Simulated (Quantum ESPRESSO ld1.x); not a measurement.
Species: Np III. Configuration: [Hg] 5f5 6p5 7s1 (not the ground configuration). Method: Dirac Kohn-Sham, LDA (Slater exchange, VWN5 correlation), spin-unpolarised, spherical densities, point nucleus; open shells fill j = l - 1/2 first; computed with ld1.x of Quantum ESPRESSO 7.5.

Unscreened Slater integrals over Kohn-Sham orbitals (cm^-1). Large and small components are both included. Empty in this configuration: 6d3/2, 6d5/2, 7p1/2, 7p3/2.

\begin{tabular}{lr}
integral & value \\ \hline
F0(7p3/2,7p3/2) & 44494 \\
F2(7p3/2,7p3/2) & 24672 \\
F0(7p3/2,7p1/2) & 46675 \\
G2(7p3/2,7p1/2) & 24536 \\
F0(7p3/2,6d5/2) & 51961 \\
F2(7p3/2,6d5/2) & 21387 \\
G1(7p3/2,6d5/2) & 12206 \\
G3(7p3/2,6d5/2) & 9674.1 \\
F0(7p3/2,6d3/2) & 52360 \\
F2(7p3/2,6d3/2) & 20782 \\
G1(7p3/2,6d3/2) & 10754 \\
G3(7p3/2,6d3/2) & 8788.1 \\
F0(7p3/2,7s1/2) & 49325 \\
G1(7p3/2,7s1/2) & 26388 \\
F0(7p1/2,7p1/2) & 49439 \\
F0(7p1/2,6d5/2) & 56424 \\
G3(7p1/2,6d5/2) & 14204 \\
F0(7p1/2,6d3/2) & 56938 \\
G1(7p1/2,6d3/2) & 17753 \\
F0(7p1/2,7s1/2) & 52915 \\
G1(7p1/2,7s1/2) & 34850 \\
F0(6d5/2,6d5/2) & 72349 \\
F2(6d5/2,6d5/2) & 38717 \\
F4(6d5/2,6d5/2) & 25858 \\
F0(6d5/2,6d3/2) & 73733 \\
F2(6d5/2,6d3/2) & 39376 \\
G2(6d5/2,6d3/2) & 39297 \\
G4(6d5/2,6d3/2) & 26247 \\
F0(6d5/2,7s1/2) & 63013 \\
G2(6d5/2,7s1/2) & 24790 \\
F0(6d3/2,6d3/2) & 75225 \\
F2(6d3/2,6d3/2) & 40203 \\
F0(6d3/2,7s1/2) & 63777 \\
G2(6d3/2,7s1/2) & 23320 \\
F0(7s1/2,7s1/2) & 57698 \\
\end{tabular}

The calculation behind this took 1.6 s on one thread (processor not recorded).
